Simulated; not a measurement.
Reaction (formal exchange of groups at the Si–N bond): `NC(O)N[SiH3]` + `C=CC` → `C=C(C)[SiH3]` + `NC(N)O`

Calculated with an electronic-structure code (gas phase, PBE0-D4/def2-TZVP geometries, no zero-point term in ΔE). CCSD(T)/CBS adds triple-zeta CCSD(T) − MP2 to the extrapolated MP2 energy (def2 sets, frozen cores). Functionals use def2-TZVPP. One conformer a species, not always the lowest.

`NC(O)N[SiH3]`:

```xyz
13

N     1.730   -0.886    0.686
C     0.715    0.082    0.355
O     0.396    0.794    1.530
N    -0.488   -0.459   -0.203
Si   -1.570    0.500   -1.154
H     1.358   -1.560    1.347
H     2.019   -1.388   -0.144
H     1.142    0.758   -0.400
H     1.232    1.003    1.961
H    -0.908   -1.142    0.414
H    -2.387    1.498   -0.408
H    -2.503   -0.431   -1.841
H    -0.736    1.232   -2.143
```

`C=CC`:

Z-matrix (Å, degrees):
```
C
C 1 1.490
H 1 1.095 2 111.0
H 1 1.095 2 111.0 3 118.3
H 1 1.092 2 111.5 3 -120.8
C 2 1.325 1 125.1 3 120.8
H 2 1.088 1 116.2 3 -59.2
H 6 1.084 2 121.6 1 -180.0
H 6 1.086 2 121.4 1 0.0
```

`C=C(C)[SiH3]`:

Z-matrix (Å, degrees):
```
C
C 1 1.499
H 1 1.095 2 111.1
H 1 1.093 2 111.6 3 -120.8
H 1 1.095 2 111.1 3 118.3
Si 2 1.869 1 118.5 3 -58.7
C 2 1.332 1 122.0 3 121.3
H 6 1.490 2 110.4 1 -58.6
H 6 1.490 2 110.5 1 59.9
H 6 1.486 2 109.9 1 -179.4
H 7 1.085 2 122.1 1 180.0
H 7 1.089 2 121.5 1 -0.0
```

`NC(N)O`:

```xyz
10

N     0.827   -0.826   -0.546
C     0.081    0.149    0.188
N    -1.208   -0.412    0.456
O    -0.195    1.361   -0.498
H     1.769   -0.513   -0.736
H     0.354   -1.019   -1.421
H     0.673    0.393    1.088
H    -1.784    0.240    0.970
H    -1.115   -1.275    0.973
H     0.599    1.902   -0.476
```

```csv
species,r2SCAN0-D4 energy (Eh)
`NC(O)N[SiH3]`,-517.08025
`C=CC`,-117.86170
`C=C(C)[SiH3]`,-408.53352
`NC(N)O`,-226.38937
```

**Question.** Work out ΔE.

**Answer.** ΔE = (-408.53352) + (-226.38937) − (-517.08025) − (-117.86170) = 0.01906 Eh = +50.0 kJ/mol. CCSD(T)/CBS gives +49.0 kJ/mol.

**Question.** What do rigid-rotor, harmonic-oscillator terms from PBE0-D4/def2-TZVP frequencies (298.15 K, 1 bar) make of the CCSD(T)/CBS value? (Best estimate.)

**Answer.** Computed: ΔZPE = +1.0 kJ/mol, ΔH = +49.8 kJ/mol, ΔS = -3 J/(mol·K), ΔG = +50.8 kJ/mol.

Largest T1 diagnostic among the species: 0.011.

Leaving LDA and LC-ωPBE aside and taking each functional with its dispersion term where it has one, the values, not all of them listed here, spread over 12.2 kJ/mol, from revPBE-D4 to BHLYP-D4. From BLYP to BHLYP (50 % exact exchange), in def2-TZVPP and without D4, ΔE moves by +6.0 kJ/mol. In def2-TZVPP, CCSD(T) changes the Hartree–Fock value by −10.4 kJ/mol (the triples alone add −1.9 kJ/mol) and MP2 changes it by −10.6 kJ/mol.

Wall times of runs on species here (9 to 13 atoms): revPBE-D4/def2-TZVPP single point (4 runs), 0.8 to 3.1 s each; BHLYP-D4/def2-TZVPP single point (4 runs), 1.1 to 3.7 s each; PBE0-D4/def2-TZVPP single point (4 runs), 1.2 to 3.7 s each; r2SCAN0-D4/def2-TZVPP single point (4 runs), 1.7 to 7 s each; PBE0-D4/def2-TZVP relaxation (4 runs), 17 to 39 s each; CCSD(T)/def2-TZVPP single point (4 runs), 11 s to 4.5 min each. They ran on 2 to 4 threads of various AMD EPYC, Arm Neoverse and Intel Xeon processors (where recorded). Some hosts were shared, so the times are rough. The program was a development build.
